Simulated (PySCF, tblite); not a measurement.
A database entry of computed molecular properties. Lists by class give the value and the number of equivalent atoms.

```json
{
 "formula": "C3H9FSSi2",
 "smiles": "F[C@]1(C[SiH3])[SiH2]CS1",
 "charge": 0,
 "multiplicity": 1,
 "geometry_level": "GFN2-xTB",
 "electronic_structure_code": "PySCF",
 "results": {
  "GFN2-xTB geometry": {
   "point_group": "C1",
   "rotational_constants_GHz": [2.547, 0.967, 0.85]
  },
  "B3LYP/def2-SVPD ground state and vertical TDDFT (core frozen in the response)": {
   "dipole_D": 2.38,
   "homo_eV": -6.57,
   "lumo_eV": -1.06,
   "S1_eV": 4.38,
   "strongest_line_of_8_singlets_eV": 6.61,
   "T1_tda_eV": 4.07,
   "polarisability_au": 109.3,
   "r2_bohr2_about_centre_of_nuclear_charge": 1461.4,
   "singlets_eV_and_f": [
    [4.38, 0.001],
    [5.41, 0.005],
    [5.75, 0.014],
    [6.08, 0.007],
    [6.29, 0.013],
    [6.33, 0.019],
    [6.5, 0.009],
    [6.61, 0.025]
   ],
   "triplets_tda_eV": [4.07, 5.01, 5.53]
  },
  "PBE0/pcSseg-1 ground state and GIAO shieldings, non-relativistic": {
   "shift_vs_computed_TMS_C_by_class_ppm": [
    [116.1, 1],
    [29.1, 1],
    [8.2, 1]
   ],
   "shift_vs_computed_TMS_H_by_class_ppm": [
    [5.42, 1],
    [5.28, 1],
    [3.74, 3],
    [2.7, 1],
    [2.22, 1],
    [1.94, 1],
    [1.56, 1]
   ],
   "shielding_other_nuclei_by_class_ppm": [
    ["F", 321.3, 1],
    ["Si", 356.7, 1],
    ["Si", 430.5, 1],
    ["S", 343.4, 1]
   ]
  },
  "GFN2-xTB harmonic vibrations, gas phase": {
   "strongest_ir_bands_cm-1_km_per_mol_modes": [
    [788.5, 415.7, 1],
    [2231.2, 264.4, 1],
    [2269.1, 317.7, 1],
    [2299.8, 198.5, 1],
    [2317.4, 238.1, 1],
    [2331.2, 354.5, 1]
   ],
   "zpe_kcal_per_mol": 64.9
  }
 }
}
```

The principal polarisabilities are 90.3, 108.8 and 128.8 au; their mean is the isotropic value. The rotational constants make it an asymmetric top with κ = (2B − A − C)/(A − C) = -0.86, nearer the prolate limit (−1).

 NMR classes are plain means over equivalent atoms (diastereotopic ones count apart unless rotation or inversion swaps them), as if these changed places fast; in this geometry the members of some classes differ.

For the NMR shielding job (PBE0/pcSseg-1), hardware: one thread, Intel Xeon (x86_64), no GPU (shared host). Cost: 35 s of wall time, 0.83 GiB resident at most.

Shape of the structure used: `[F:1][C@:2]1([CH2:3][SiH3:4])[SiH2:5][CH2:6][S:7]1`: F1–C2–C3–Si4 -55°.

One conformer stands for the species.
